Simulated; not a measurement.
Reactions of `[CH3][Al]([CH3])[C]#N`.

Calculated with an electronic-structure code (gas phase, PBE0-D4/def2-TZVP geometries, no zero-point term in ΔE). CCSD(T)/CBS adds triple-zeta CCSD(T) − MP2 to the extrapolated MP2 energy (def2 sets, frozen cores). This one scheme is used for every species. Functionals use def2-TZVPP. Elements past krypton have def2 core potentials. For Br, Ga, In outer-core shells are correlated without core-valence functions, which leaves a few kJ/mol of doubt a bond. Scalar relativity is left out up to krypton. One conformer a species, not always the lowest. Close contacts that the SMILES don't draw, and that count in the energies: Cl···Al 2.55 Å in `[CH3][Al]([CH3])[O]BCl`.

```csv
reaction,CCSD(T)/CBS(def2) (eV)
`[CH3][Al]([CH3])[C]#N` + `[OH][InH][Br]` → `C[O][InH][Br]` + `[CH3][AlH][C]#N`,1.08
`[CH3][Al]([CH3])[C]#N` + `[Cl][GaH][Cl]` → `N#[C][Ga]([Cl])[Cl]` + `[CH3][AlH][CH3]`,0.64
`[CH3][Al]([CH3])[C]#N` + `OBCl` → `[CH3][Al]([CH3])[O]BCl` + `C#N`,?
`[CH3][Al]([CH3])[C]#N` + H₂O → `[CH3][Al]([CH3])[OH]` + `C#N`,-0.60
`[CH3][Al]([CH3])[C]#N` + `O=C/C=C\O` → `[CH3][Al-]1([CH3])[O]C=CC=[O+]1` + `C#N`,?
`[CH3][Al]([CH3])[C]#N` + H₂ → `[CH3][AlH][CH3]` + `C#N`,0.71
`[CH3][Al]([CH3])[C]#N` + `[OH][Zn][SH]` → `C[S][Zn][OH]` + `[CH3][AlH][C]#N`,0.79
`[CH3][Al]([CH3])[C]#N` + `[OH][GaH2]` → `N#C[O][GaH2]` + `[CH3][AlH][CH3]`,1.52
`[CH3][Al]([CH3])[C]#N` + `BC(=O)O` → `BC(=O)OC` + `[CH3][AlH][C]#N`,0.95
`[CH3][Al]([CH3])[C]#N` + `CB(N)O` → `COB(C)N` + `[CH3][AlH][C]#N`,?
```

**Question.** Fill in the missing values. (Best estimate.)

**Answer.** The calculation gave: `[CH3][Al]([CH3])[C]#N` + `OBCl` → `[CH3][Al]([CH3])[O]BCl` + `C#N`: -0.85 eV; `[CH3][Al]([CH3])[C]#N` + `O=C/C=C\O` → `[CH3][Al-]1([CH3])[O]C=CC=[O+]1` + `C#N`: -1.82 eV; `[CH3][Al]([CH3])[C]#N` + `CB(N)O` → `COB(C)N` + `[CH3][AlH][C]#N`: +1.10 eV.

Largest T1 diagnostic: 0.019, for `BC(=O)O`.

Wall-clock times of runs on species here (2 to 17 atoms): PBE0-D4/def2-TZVPP single point (23 runs), 0.05 to 12 s each on 2 to 4 threads, plus one NVIDIA H100 GPU for 2 of the runs; PBE0-D4/def2-TZVP vibrational analysis (19 runs), 0.15 s to 4.7 min each on 2 to 4 threads. They ran on various AMD EPYC, Arm Neoverse and Intel Xeon processors (where recorded). Some hosts and some GPUs were shared with other jobs. The program was a development build.
